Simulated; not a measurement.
Consider the cleavage of the Si–Si bond: `C#C[SiH2][SiH2]C` + `BO` → `BO[SiH2]C` + `C#C[SiH3]`.

Calculated with an electronic-structure code (gas phase, PBE0-D4/def2-TZVP geometries, no zero-point term in ΔE). CCSD(T)/CBS adds triple-zeta CCSD(T) − MP2 to the extrapolated MP2 energy (def2 sets, frozen cores). This one scheme is used for every species. DFT in def2-TZVPP. B3LYP here is the variant with VWN-RPA as its local correlation; programs differ in this. One conformer a species, not always the lowest.

`C#C[SiH2][SiH2]C`:

```xyz
13

C     0.355    0.221   -2.976
C    -0.378   -0.039   -2.054
Si   -1.414   -0.433   -0.601
Si    0.003   -0.683    1.248
C     1.080    0.836    1.461
H     0.996    0.450   -3.798
H    -2.374    0.686   -0.397
H    -2.187   -1.670   -0.884
H     0.842   -1.895    1.032
H    -0.828   -0.917    2.463
H     1.667    1.014    0.557
H     0.470    1.721    1.650
H     1.769    0.709    2.299
```

`BO`:

Cartesian coordinates in Å:
```
B 0.265 -0.107 -0.309
O -0.660 -0.312 0.650
H 0.638 -1.070 -0.913
H 0.682 0.997 -0.532
H -0.925 0.492 1.104
```

`BO[SiH2]C`:

Cartesian coordinates in Å:
```
B -0.324 0.420 2.197
O 0.395 0.040 1.126
Si -0.016 -0.734 -0.287
C 0.411 0.366 -1.719
H -1.507 0.200 2.240
H 0.247 0.980 3.091
H 0.767 -1.995 -0.330
H -1.469 -1.053 -0.260
H 0.191 -0.139 -2.663
H -0.166 1.293 -1.686
H 1.473 0.621 -1.708
```

`C#C[SiH3]`:

Cartesian coordinates in Å:
```
C -1.840 -0.644 -0.215
C -0.708 -0.248 -0.083
Si 1.002 0.351 0.117
H -2.840 -0.994 -0.332
H 1.076 1.771 -0.303
H 1.400 0.231 1.541
H 1.909 -0.467 -0.725
```

```json
{"species": "`C#C[SiH2][SiH2]C`", "B3LYP-D4 energy (Eh)": "-698.19369"}
{"species": "`BO`", "B3LYP-D4 energy (Eh)": "-101.96334"}
{"species": "`BO[SiH2]C`", "B3LYP-D4 energy (Eh)": "-432.07787"}
{"species": "`C#C[SiH3]`", "B3LYP-D4 energy (Eh)": "-368.11250"}
```

(1) Work out ΔE.

Largest T1 diagnostic among the species: 0.014.

Results:

(1) ΔE = (-432.07787) + (-368.11250) − (-698.19369) − (-101.96334) = -0.03334 Eh = -0.91 eV. CCSD(T)/CBS gives -0.92 eV.

From PBE to PBE0 (25 % exact exchange), in def2-TZVPP and without D4, ΔE moves by −0.08 eV. The D4 term adds +0.05 eV with B3LYP and +0.03 eV with PBE0; it sums over pairs of atoms, weighted by their polarisabilities, and B3LYP, whose exchange is more repulsive, gets the larger term.

Wall times of runs on species here (5 to 13 atoms): PBE0-D4/def2-TZVPP single point (4 runs), 0.65 to 3.7 s each on 2 to 4 threads; B3LYP-D4/def2-TZVPP single point (4 runs), 0.85 to 6 s each on 2 to 4 threads; PBE0-D4/def2-TZVP relaxation (4 runs), 3.9 to 30 s each on 2 to 4 threads; PBE0-D4/def2-TZVP vibrational analysis (3 runs), 13 to 63 s each on 2 threads; CCSD(T)/def2-TZVPP single point (4 runs), 2.5 s to 2.6 min each on 2 to 4 threads. They ran on AMD EPYC 7B13 or AMD EPYC 9R45 (where recorded). Some hosts were shared with other jobs. The program was a development build.
